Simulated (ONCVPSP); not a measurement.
## Logarithmic derivatives: Al (Z = 13), ONCV

| Quantity | Value |
| --- | --- |
| Element | Al |
| Generator | ONCVPSP 4.0.1 |
| Type | optimised norm-conserving Vanderbilt (ONCV) |
| Functional | LDA (Perdew-Wang 92) |
| Relativity | scalar-relativistic |
| Frozen core | [Ne] |
| Valence charge | 3 |
| Reference configuration | 3s2 3p1 |
| Partial waves | 3s: rc 1.90 bohr, ncon 5, nbas 8, qcut 3.2 1/bohr, 2 projectors, debl 0.3 Ha; 3p: rc 1.75 bohr, ncon 5, nbas 10, qcut 4.7 1/bohr, 2 projectors, debl 3.6 Ha; d scattering state at 0.43 Ha: rc 1.75 bohr, ncon 5, nbas 9, qcut 6.4 1/bohr, 1 projector |
| Local potential | polynomial inside 1.25 bohr (lpopt 5, dvloc0 -1 Ha) |
| Core correction | Teter function, fcfact 3, rcfact 1.15 |

The phase is arctan(r·R′/R) of the radial function R(r), unwrapped; energies in Ha, scanned from -2 to 5 Ha. A pole is an energy at which the radial function vanishes at the test radius. The pseudo phase is shifted by a multiple of π to meet the all-electron one at the reference energy, and phase errors are pseudo minus all-electron; the curves can meet again beyond the range given. Levels narrower than the energy grid can be missing from the lists of poles.

| channel | radius (bohr) | reference energy (Ha) | poles, all-electron | poles, pseudo | unbroken range about the reference energy with phases within 0.05 rad | phase error 1 Ha above the reference energy (rad) |
| --- | --- | --- | --- | --- | --- | --- |
| s | 1.93 | -0.29 | 1.74 | 1.47, 2.15 | below 1.5 | -0.001 |
| p | 1.77 | -0.10 | 2.79 | 2.77 | -1.9 to 4.6 | -0.010 |
| d | 1.77 | 0.43 | 2.62 | 2.67 | below 3.9 | +0.002 |

Note: no bound ghost flagged; GHOST(+) flagged for s at 46.2 eV.

Phases in the s channel:

```json
{"E (Ha)": "-1.98", "all-electron": "1.117", "pseudo": "1.114"}
{"E (Ha)": "-1.80", "all-electron": "1.071", "pseudo": "1.068"}
{"E (Ha)": "-1.62", "all-electron": "1.012", "pseudo": "1.010"}
{"E (Ha)": "-1.44", "all-electron": "0.935", "pseudo": "0.933"}
{"E (Ha)": "-1.26", "all-electron": "0.830", "pseudo": "0.828"}
{"E (Ha)": "-1.08", "all-electron": "0.682", "pseudo": "0.681"}
{"E (Ha)": "-0.90", "all-electron": "0.470", "pseudo": "0.469"}
{"E (Ha)": "-0.72", "all-electron": "0.174", "pseudo": "0.173"}
{"E (Ha)": "-0.54", "all-electron": "-0.189", "pseudo": "-0.189"}
{"E (Ha)": "-0.36", "all-electron": "-0.540", "pseudo": "-0.540"}
{"E (Ha)": "-0.18", "all-electron": "-0.816", "pseudo": "-0.816"}
{"E (Ha)": "0.00", "all-electron": "-1.012", "pseudo": "-1.012"}
{"E (Ha)": "0.18", "all-electron": "-1.149", "pseudo": "-1.149"}
{"E (Ha)": "0.36", "all-electron": "-1.248", "pseudo": "-1.248"}
{"E (Ha)": "0.54", "all-electron": "-1.322", "pseudo": "-1.322"}
{"E (Ha)": "0.72", "all-electron": "-1.380", "pseudo": "-1.381"}
{"E (Ha)": "0.90", "all-electron": "-1.426", "pseudo": "-1.429"}
{"E (Ha)": "1.08", "all-electron": "-1.465", "pseudo": "-1.470"}
{"E (Ha)": "1.26", "all-electron": "-1.499", "pseudo": "-1.511"}
{"E (Ha)": "1.44", "all-electron": "-1.528", "pseudo": "-1.560"}
{"E (Ha)": "1.62", "all-electron": "-1.555", "pseudo": "-1.783"}
{"E (Ha)": "1.80", "all-electron": "-1.580", "pseudo": "-4.616"}
{"E (Ha)": "1.98", "all-electron": "-1.603", "pseudo": "-4.682"}
{"E (Ha)": "2.16", "all-electron": "-1.627", "pseudo": "-4.714"}
{"E (Ha)": "2.34", "all-electron": "-1.650", "pseudo": "-4.738"}
{"E (Ha)": "2.52", "all-electron": "-1.675", "pseudo": "-4.760"}
{"E (Ha)": "2.70", "all-electron": "-1.701", "pseudo": "-4.780"}
{"E (Ha)": "2.88", "all-electron": "-1.730", "pseudo": "-4.799"}
{"E (Ha)": "3.06", "all-electron": "-1.763", "pseudo": "-4.819"}
{"E (Ha)": "3.24", "all-electron": "-1.801", "pseudo": "-4.840"}
{"E (Ha)": "3.42", "all-electron": "-1.849", "pseudo": "-4.862"}
{"E (Ha)": "3.60", "all-electron": "-1.910", "pseudo": "-4.887"}
{"E (Ha)": "3.78", "all-electron": "-1.993", "pseudo": "-4.914"}
{"E (Ha)": "3.96", "all-electron": "-2.112", "pseudo": "-4.946"}
{"E (Ha)": "4.14", "all-electron": "-2.296", "pseudo": "-4.985"}
{"E (Ha)": "4.32", "all-electron": "-2.592", "pseudo": "-5.032"}
{"E (Ha)": "4.50", "all-electron": "-3.037", "pseudo": "-5.093"}
{"E (Ha)": "4.68", "all-electron": "-3.521", "pseudo": "-5.175"}
{"E (Ha)": "4.86", "all-electron": "-3.878", "pseudo": "-5.291"}
```

Cost: the ONCVPSP run behind this took 4 s (wall time) on one thread (processor not recorded).
